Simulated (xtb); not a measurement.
C5H13O3Si, charge -1, singlet, from a rough starting geometry (a state made from the parent by changing its charge); GFN2-xTB (xtb).

xtb was given this input:
```
$ xtb mol.xyz --gfn 2 --chrg -1 --opt vtight --json

# file mol.xyz
22

C      3.04942506     0.66924312     1.19015613
C      1.89193809     0.86393340     0.20011950
O      1.06709899    -0.20486927     0.12476904
Si     0.17190650    -0.51324964    -1.29249646
C     -0.19487622    -2.39828538    -1.05395634
O      0.71891778     0.01525877    -2.57230849
O     -1.35413462     0.20669211    -0.91778672
C     -2.02251708    -0.05045859     0.24364196
C     -2.91783822     1.23363544     0.50875392
H      3.75434061     1.52983754     1.17357350
H      2.66723769     0.53319711     2.15073701
H      3.61071340    -0.13951020     0.83974120
H      2.29224453     1.14682276    -0.80408428
H      1.34920343     1.79903759     0.52915416
H      0.69746885    -2.99106881    -1.37340720
H     -0.37101345    -2.61247185     0.01580504
H     -1.01993912    -2.69215684    -1.63943195
H     -2.66408826    -0.95591291     0.09952357
H     -1.36442541    -0.17963754     1.04915688
H     -3.64797989     1.37411882    -0.32782829
H     -3.52422364     1.00586654     1.45924721
H     -2.29520183     2.09499317     0.66347981
```

### Question
Write the output that xtb gives for this input, abridged.

### Answer

```
   ID    Z sym.   atoms
    1    6 C      1, 2, 5, 8, 9
    2    8 O      3, 6, 7
    3   14 Si     4
    4    1 H      10-22

           -------------------------------------------------
          |                Calculation Setup                |
           -------------------------------------------------

           -------------------------------------------------
          |                 G F N 2 - x T B                 |
           -------------------------------------------------

          ...................................................
          :                      SETUP                      :
          :.................................................:
          :  # basis functions                  55          :
          :  # atomic orbitals                  54          :
          :  # shells                           32          :
          :  # electrons                        56          :
          :  max. iterations                   250          :
          :  Hamiltonian                  GFN2-xTB          :
          :  restarted?                      false          :
          :  GBSA solvation                  false          :
          :  PC potential                    false          :
          :  electronic temp.          300.0000000     K    :
          :  accuracy                    1.0000000          :
          :  -> integral cutoff          0.2500000E+02      :
          :  -> integral neglect         0.1000000E-07      :
          :  -> SCF convergence          0.1000000E-05 Eh   :
          :  -> wf. convergence          0.1000000E-03 e    :
          :  Broyden damping             0.4000000          :
          :  net charge                         -1          :
          :  unpaired electrons                  0          :
          ...................................................

 iter      E             dE          RMSdq      gap      omega  full diag
   1    -31.7838318 -0.317838E+02  0.559E+00    8.87       0.0  T
   2    -31.9128060 -0.128974E+00  0.387E+00    8.25       1.0  T
   3    -31.9155335 -0.272747E-02  0.207E+00    8.57       1.0  T
   4    -31.9088244  0.670905E-02  0.102E+00    8.03       1.0  T
   5    -31.9195042 -0.106797E-01  0.412E-01    8.36       1.0  T
   6    -31.9195923 -0.880683E-04  0.985E-02    8.40       1.0  T
   7    -31.9196023 -0.100228E-04  0.463E-02    8.40       1.0  T
   8    -31.9196059 -0.358450E-05  0.137E-02    8.40       1.6  T
   9    -31.9196059 -0.855352E-07  0.556E-03    8.40       3.8  T
  10    -31.9196060 -0.982209E-07  0.267E-03    8.40       8.0  T
  11    -31.9196061 -0.130729E-07  0.801E-04    8.40      26.6  T
  12    -31.9196061 -0.197283E-08  0.481E-04    8.40      44.3  T

   *** convergence criteria satisfied after 12 iterations ***

         :::::::::::::::::::::::::::::::::::::::::::::::::::::
         ::                     SUMMARY                     ::
         :::::::::::::::::::::::::::::::::::::::::::::::::::::
         :: total energy             -31.592139771263 Eh    ::
         :: gradient norm              0.156748680423 Eh/a0 ::
         :: HOMO-LUMO gap              8.402144866519 eV    ::
         ::.................................................::
         :: SCC energy               -31.919497908798 Eh    ::
         :: -> isotropic ES            0.209449517376 Eh    ::
         :: -> anisotropic ES          0.012100190967 Eh    ::
         :: -> anisotropic XC          0.000153756051 Eh    ::
         :: -> dispersion             -0.016270629790 Eh    ::
         :: repulsion energy           0.327358137534 Eh    ::
         :: add. restraining           0.000000000000 Eh    ::
         :: total charge              -1.000000000000 e     ::
         :::::::::::::::::::::::::::::::::::::::::::::::::::::

      -----------------------------------------------------------
     |                   =====================                   |
     |                        A N C O P T                        |
     |                   =====================                   |
     |               Approximate Normal Coordinate               |
     |                Rational Function Optimizer                |
      -----------------------------------------------------------
      -----------------------------------------------------------
     |                   =====================                   |
     |                        A N C O P T                        |
     |                   =====================                   |
     |               Approximate Normal Coordinate               |
     |                Rational Function Optimizer                |
      -----------------------------------------------------------

          ...................................................
          :                      SETUP                      :
          :.................................................:
          :   optimization level         verytight          :
          :   max. optcycles                   440          :
          :   ANC micro-cycles                  20          :
          :   degrees of freedom                60          :
          :.................................................:
          :   RF solver                   davidson          :
          :   write xtbopt.log                true          :
          :   linear?                        false          :
          :   energy convergence         0.1000000E-06 Eh   :
          :   grad. convergence          0.2000000E-03 Eh/α :
          :   maxmium RF displ.          1.0000000          :
          :   Hlow (freq-cutoff)         0.1000000E-01      :
          :   Hmax (freq-cutoff)         5.0000000          :
          :   S6 in model hess.         20.0000000          :
          ...................................................

generating ANC from exact Hessian ...
Using Lindh-Hessian (1995)
 Shifting diagonal of input Hessian by    8.9391504753568857E-003
[...]
 * total energy  :   -31.6103000 Eh     change       -0.1933097E-06 Eh
 * total energy  :   -31.6103002 Eh     change       -0.2029834E-06 Eh
 * total energy  :   -31.6103003 Eh     change       -0.1887956E-06 Eh
 * total energy  :   -31.6103005 Eh     change       -0.1581925E-06 Eh
 * total energy  :   -31.6103006 Eh     change       -0.1313488E-06 Eh
 * total energy  :   -31.6103008 Eh     change       -0.1266326E-06 Eh
 * total energy  :   -31.6103009 Eh     change       -0.1123900E-06 Eh
 * total energy  :   -31.6103010 Eh     change       -0.1286666E-06 Eh
 * total energy  :   -31.6103011 Eh     change       -0.1102378E-06 Eh
 * total energy  :   -31.6103012 Eh     change       -0.1246363E-06 Eh
 * total energy  :   -31.6103013 Eh     change       -0.1026797E-06 Eh
 * total energy  :   -31.6103013 Eh     change       -0.6117737E-09 Eh
   *** GEOMETRY OPTIMIZATION CONVERGED AFTER 44 ITERATIONS ***
         :: total energy             -31.610301339062 Eh    ::
[...]
        19        2.0000           -0.3004348              -8.1752
        20        2.0000           -0.2940156              -8.0006
        21        2.0000           -0.2914576              -7.9310
        22        2.0000           -0.2588932              -7.0448
        23        2.0000           -0.2584117              -7.0317
        24        2.0000           -0.2380069              -6.4765
        25        2.0000           -0.2314825              -6.2990
        26        2.0000           -0.2197585              -5.9799
        27        2.0000           -0.2081276              -5.6634
        28        2.0000           -0.1960412              -5.3346 (HOMO)
        29                          0.1107044               3.0124 (LUMO)
        30                          0.1430726               3.8932
        31                          0.1606272               4.3709
        32                          0.2205136               6.0005
        33                          0.2468019               6.7158
        34                          0.2540679               6.9135
        35                          0.2618650               7.1257
        36                          0.2734844               7.4419
        37                          0.2790782               7.5941
        38                          0.2886048               7.8533
        39                          0.2962852               8.0623
       ...                                ...                  ...
        54                          1.1703076              31.8457
      -------------------------------------------------------------
                  HL-Gap            0.3067456 Eh            8.3470 eV
             Fermi-level           -0.0426684 Eh           -1.1611 eV

     #   Z          covCN         q      C6AA      α(0)
     1   6 C        3.750    -0.101    22.492     6.764
     2   6 C        3.779     0.113    18.759     6.170
     3   8 O        1.620    -0.455    21.962     6.325
     4  14 Si       3.354     0.593   109.258    20.836
     5   6 C        3.647    -0.179    24.391     7.097
     6   8 O        0.771    -0.569    25.419     6.757
     7   8 O        1.620    -0.436    21.585     6.271
     8   6 C        3.743     0.113    18.793     6.184
     9   6 C        3.749    -0.100    22.475     6.761
    10   1 H        0.925     0.009     2.909     2.667
    11   1 H        0.925     0.027     2.636     2.539
    12   1 H        0.925     0.033     2.544     2.494
    13   1 H        0.923     0.003     3.012     2.714
    14   1 H        0.922    -0.024     3.514     2.932
    15   1 H        0.925    -0.024     3.515     2.932
    16   1 H        0.925    -0.018     3.394     2.881
    17   1 H        0.925    -0.037     3.782     3.041
    18   1 H        0.922    -0.016     3.347     2.861
    19   1 H        0.923     0.000     3.054     2.733
    20   1 H        0.925     0.031     2.577     2.511
    21   1 H        0.925     0.007     2.935     2.679
    22   1 H        0.925     0.032     2.564     2.504

 Mol. C6AA /au·bohr⁶  :       4904.844922
 Mol. C8AA /au·bohr⁸  :     124037.087423
 Mol. α(0) /au        :        108.653724

Wiberg/Mayer (AO) data.
largest (>0.10) Wiberg bond orders for each atom

 ---------------------------------------------------------------------------
     #   Z sym  total        # sym  WBO       # sym  WBO       # sym  WBO
 ---------------------------------------------------------------------------
     1   6 C    3.998 --     2 C    1.004    10 H    0.989    12 H    0.989
                            11 H    0.989
     2   6 C    3.976 --     3 O    1.042     1 C    1.004    13 H    0.978
                            14 H    0.970
     3   8 O    2.079 --     2 C    1.042     4 Si   0.851
     4  14 Si   4.348 --     6 O    1.880     7 O    0.887     3 O    0.851
                             5 C    0.792
     5   6 C    3.946 --    17 H    1.012    15 H    1.008    16 H    1.002
                             4 Si   0.792
     6   8 O    2.041 --     4 Si   1.880
     7   8 O    2.104 --     8 C    1.038     4 Si   0.887
     8   6 C    3.976 --     7 O    1.038     9 C    1.004    19 H    0.973
                            18 H    0.968
     9   6 C    3.998 --     8 C    1.004    21 H    0.989    22 H    0.989
                            20 H    0.989
    10   1 H    0.999 --     1 C    0.989
    11   1 H    0.999 --     1 C    0.989
    12   1 H    0.999 --     1 C    0.989
    13   1 H    1.000 --     2 C    0.978
    14   1 H    0.999 --     2 C    0.970
    15   1 H    0.999 --     5 C    1.008
    16   1 H    1.000 --     5 C    1.002
    17   1 H    0.999 --     5 C    1.012
    18   1 H    1.000 --     8 C    0.968
    19   1 H    1.000 --     8 C    0.973
    20   1 H    0.999 --     9 C    0.989
    21   1 H    0.999 --     9 C    0.989
    22   1 H    0.999 --     9 C    0.989
 ---------------------------------------------------------------------------

Topologies differ in total number of bonds
Writing topology from bond orders to xtbtopo.mol

molecular dipole:
                 x           y           z       tot (Debye)
 q only:       -0.363       0.807       2.566
   full:       -0.659       0.540       3.495       9.144
molecular quadrupole (traceless):
                xx          xy          yy          xz          yz          zz
 q only:        4.511       0.286       3.433       1.773      -1.830      -7.944
  q+dip:        5.959       1.169       7.523       3.118      -1.860     -13.482
   full:        6.723       1.694       8.105       3.751      -0.202     -14.828

optimized geometry written to: xtbopt.xyz

           -------------------------------------------------
          | TOTAL ENERGY              -31.610301339062 Eh   |
          | GRADIENT NORM               0.000019340404 Eh/α |
          | HOMO-LUMO GAP               8.346972111284 eV   |
           -------------------------------------------------
```
